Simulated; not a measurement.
A set of 12 reactions (redistribution), with CCSD(T)/CBS values in kJ/mol:

| reaction | ΔE |
| --- | --- |
| `N[SiH]([SiH3])CCl` + `[CH3][GaH][CH]=O` → `N[SiH](C=O)CCl` + `[CH3][GaH][SiH3]` | -31.3 |
| `[F][SnH2][AsH2]` + `O[SiH3]` → `[F][SnH3]` + `O[SiH2][AsH2]` | 35.6 |
| `[SiH3]C(Cl)(Cl)[TeH]` + `O[SiH2][SiH3]` → `O[SiH2][TeH]` + `[SiH3]C([SiH3])(Cl)Cl` | -107.0 |
| `C=C[SiH](O)Cl` + `O[SiH2]C[SiH](O)Cl` → `O[Si@H](Cl)C[Si@H](O)Cl` + `C=C[SiH2]O` | 7.5 |
| `B[O][AlH][NH2]` + `BNC` → `C[NH][AlH][NH2]` + `BOB` | 99.6 |
| `BC(=C)O[SiH2]F` + `C[SiH](C)[GeH3]` → `C[SiH](C)[SiH2]F` + `BC(=C)[O][GeH3]` | 109.2 |
| `N[SiH2]C[SeH]` + `N=[C](O)[GeH3]` → `[SiH3]C[SeH]` + `N=[C](O)[GeH2][NH2]` | 50.5 |
| `[OH][Al]([SiH3])[Cl]` + `[F][AlH][CH](F)[SiH3]` → `F[CH]([SiH3])[AlH][SiH3]` + `[OH][Al]([F])[Cl]` | 19.3 |
| `[SiH3]C#C[SiH2]Cl` + `O[SiH2]OC[SiH3]` → `[SiH3]CO[SiH2]Cl` + `O[SiH2]C#C[SiH3]` | -5.0 |
| `[CH3][AlH][Cl]` + `[BH2][AlH][SbH2]` → `[BH2][AlH][AlH][CH3]` + `[Cl][SbH2]` | 182.7 |
| `C=C[SiH](O)Cl` + `O[SiH2][SiH2][SeH]` → `C=C[SiH](O)[SiH2]O` + `Cl[SiH2][SeH]` | 39.2 |
| `O[AsH][GeH3]` + `OCB(F)S` → `FB(S)[CH2][GeH3]` + `O[AsH]O` | -91.2 |

Computed with an electronic-structure code on PBE0-D4/def2-TZVP structures; ΔE is electronic, products minus reactants. CCSD(T)/CBS adds triple-zeta CCSD(T) − MP2 to the extrapolated MP2 energy (def2 sets, frozen cores). This one scheme is used for every species. Functionals use def2-TZVPP. Elements past krypton have def2 core potentials. For As, Ga, Ge, Sb, Se, Sn, Te outer-core shells are correlated without core-valence functions, which leaves a few kJ/mol of doubt a bond. Scalar relativity is left out up to krypton. One conformer a species, not always the lowest.

**Question.** Give the mean, mean absolute and largest difference (level minus CCSD(T)/CBS, kJ/mol) for: PBE-D4, r2SCAN-D4, ωB97X-V, ωB97M-V, B2PLYP, PBE, HF/def2-TZVPP, MP2/def2-TZVPP, SCS-MP2/def2-TZVPP, CCSD(T)/def2-TZVPP, HF/def2-QZVPP, MP2/def2-QZVPP, HF/CBS(def2), CCSD/CBS(def2). (An estimate is asked.)

**Answer.** Computed: 
```
             level  mean  mean absolute  largest
            PBE-D4   0.1            6.6    -18.4
         r2SCAN-D4   0.6            3.1      7.5
           ωB97X-V  -1.5            3.3     -7.7
           ωB97M-V   0.0            3.3     -9.9
            B2PLYP   0.2            2.2      4.8
               PBE   0.1            7.1    -19.8
     HF/def2-TZVPP  -2.2            5.0    -20.4
    MP2/def2-TZVPP   0.0            3.6     17.3
SCS-MP2/def2-TZVPP  -1.2            2.6     -6.9
CCSD(T)/def2-TZVPP  -1.0            1.6     -7.0
     HF/def2-QZVPP  -2.4            4.9    -20.1
    MP2/def2-QZVPP   0.5            3.2     15.8
      HF/CBS(def2)  -2.5            4.9    -20.1
    CCSD/CBS(def2)  -0.1            1.1     -3.1
```

The largest T1 diagnostic in the set is 0.015, for `[CH3][GaH][CH]=O` (customary mark 0.02).

CCSD(T)/CBS is a level of theory with its own doubt, and the functionals carry their triple-zeta basis error, so these figures describe this set and don't rank the functionals.

Wall-clock times of runs on species here (4 to 14 atoms): PBE-D4/def2-TZVPP single point (47 runs), 0.9 to 6.5 s each on 2 to 4 threads, plus one NVIDIA H100 GPU for 5 of the runs; r2SCAN-D4/def2-TZVPP single point (47 runs), 1.5 to 11 s each on 2 to 4 threads, plus one NVIDIA H100 GPU for 5 of the runs; B97M-V/def2-TZVPP single point (29 runs), 2.4 to 20 s each on 2 to 4 threads; MP2/def2-QZVPP single point (43 runs), 3.6 to 56 s each on 2 to 4 threads, plus one NVIDIA H100 GPU for 5 of the runs; PBE0-D4/def2-TZVP relaxation (47 runs), 4.6 s to 4.2 min each on 2 to 4 threads, plus one NVIDIA H100 GPU for 5 of the runs; PBE0-D4/def2-TZVP vibrational analysis (29 runs), 16 s to 6.3 min each on 2 to 4 threads. They ran on various AMD EPYC, Arm Neoverse and Intel Xeon processors (where recorded). Some hosts and some GPUs were shared, so the times are rough. The program was a development build.
